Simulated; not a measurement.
The gradient vanishes at this geometry of H8Si4 (drawn as [SiH2]1[SiH2][SiH2][SiH2]1) (point group D4h).

```xyz
12

Si     1.7662     0.0000     0.0000
Si     0.0000    -1.7662     0.0000
Si    -1.7662     0.0000     0.0000
Si     0.0000     1.7662     0.0000
H      2.7825     1.1391     0.0000
H      2.7825    -1.1391     0.0000
H      1.1391    -2.7825     0.0000
H     -1.1391    -2.7825     0.0000
H     -2.7825    -1.1391     0.0000
H     -2.7825     1.1391     0.0000
H     -1.1391     2.7825     0.0000
H      1.1391     2.7825     0.0000
```
Charge 0, spin multiplicity 1.

Problem. A frequency calculation with PBE/def2-TZVP, restricted follows. What does it show?

Solution. Saddle of order 5, 743i, 418i, 418i, 133i, 125i cm⁻¹. Harmonic wavenumbers (cm⁻¹): 743i, 418i, 418i, 133i, 125i, 177, 207, 217, 217, 330, 354, 363, 562, 562, 577, 643, 660, 660, 998, 998, 1039, 1047, 1955, 1979, 1979, 1986, 1988, 1988, 2017, 2018. The 743i mode moves all eight hydrogens equally, out of the plane of the ring. Stepping along it and relaxing lowers the energy by 599.5 kJ/mol: the bonds are kept (that point against this one: Si–Si 2.38 against 2.50 Å; sorted bond angles differing by up to 62°), and the point group is then D4h (first-order saddle, 70i cm⁻¹). Further pushes lead 6.06 kJ/mol lower still, to a minimum (same bonds; D2d).
